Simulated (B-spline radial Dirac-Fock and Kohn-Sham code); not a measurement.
## Ionisation of each subshell: Ra

System: atomic radium in the configuration [Rn] 7s2; nuclear rms radius 5.7211 fm (A = 226).

Input of the calculation (task.json; shells as n, l, electrons):

```json
{"items": [{
  "Z": 88,
  "q": 0,
  "cfg": [[1, 0, 2], [2, 0, 2], [2, 1, 6], [3, 0, 2], [3, 1, 6], [3, 2, 10], [4, 0, 2], [4, 1, 6], [4, 2, 10], [4, 3, 14], [5, 0, 2], [5, 1, 6], [5, 2, 10], [6, 0, 2], [6, 1, 6], [7, 0, 2]],
  "A": 226,
  "rrms": 5.7211,
  "do": ["binding"],
  "screen": [7, 1]
}]}
```

Run with: `python xray_run.py task.json out`

The computed values come from a radial atomic solver: multi-electron Dirac-Fock with separately optimised hole states, Breit and Lamb-shift corrections added in first order. No correlation. Energies are counted from the vacuum level.

All terms are in eV, carry their sign (relaxation lowers the binding energy) and add up to the binding energy; ⟨r⟩ is the mean radius of the orbital in the initial state.

```
subshell  −ε (Koopmans)  relaxation    Breit  self-energy  vacuum polarisation  binding energy  ⟨r⟩ (bohr)
       K       104647.9     -101.35  -411.19      -285.67                66.96        103916.7       0.015
      L1        19392.1      -60.87   -49.72       -45.29                10.15         19246.4       0.060
      L2        18642.4      -66.40   -82.30        -2.98                 0.98         18491.7       0.049
      L3        15563.1      -61.11   -45.42        -4.00                -0.32         15452.3       0.059
      M1         4889.4      -34.39    -9.53       -10.59                 2.35          4837.3       0.157
      M2         4550.7      -35.88   -16.25        -0.93                 0.25          4497.9       0.148
      M3         3841.9      -32.98    -8.28        -1.02                -0.10          3799.5       0.165
      M4         3301.2      -36.52    -7.07         0.74                -0.11          3258.2       0.143
      M5         3155.4      -35.54    -4.58         0.36                -0.11          3115.5       0.148
      N1         1243.1      -15.72    -2.03        -2.73                 0.61          1223.2       0.343
      N2         1091.6      -15.82    -3.61        -0.16                 0.05          1072.1       0.343
      N3          908.8      -14.27    -1.53        -0.19                -0.04           892.8       0.377
      N4          664.5      -14.44    -1.02         0.24                -0.04           649.2       0.377
      N5          630.2      -13.97    -0.45         0.15                -0.04           615.9       0.387
      N6          309.0      -14.50     0.16         0.20                -0.03           294.8       0.384
      N7          300.6      -14.25     0.41         0.17                -0.03           286.9       0.390
      O1          272.2       -6.15    -0.34        -0.60                 0.14           265.2       0.737
      O2          213.4       -5.92    -0.64         0.01                 0.00           206.9       0.773
      O3          173.4       -5.27    -0.18         0.00                -0.02           168.0       0.850
      O4          84.84       -4.61    -0.03         0.08                -0.01           80.26       0.979
      O5          78.99       -4.43     0.06         0.06                -0.01           74.67       1.009
      P1          44.21       -1.77    -0.04        -0.09                 0.02           42.33       1.704
      P2          26.50       -1.67    -0.07         0.02                 0.00           24.78       1.924
      P3          20.15       -1.36    -0.01         0.02                -0.01           18.80       2.172
      Q1           4.52       -0.17     0.00        -0.01                 0.00            4.35       5.033
```

For the deepest level, K (1s), the Breit terms make up -0.396 % of the binding energy, QED -0.210 % and orbital relaxation -0.098 %.

Spin-orbit splittings: 2p 3039.4 eV, 3p 698.4 eV, 3d 142.7 eV, 4p 179.3 eV, 4d 33.28 eV, 4f 7.95 eV, 5p 38.94 eV, 5d 5.59 eV.

Going to the tabulated ground configuration of the next ion removes an electron from Q1 (7s), computed at 4.35 eV. NIST lists 5.278424 eV as the ionisation energy of this species (measured), +0.93 eV from the computed value. The gap is mostly the missing electron correlation.
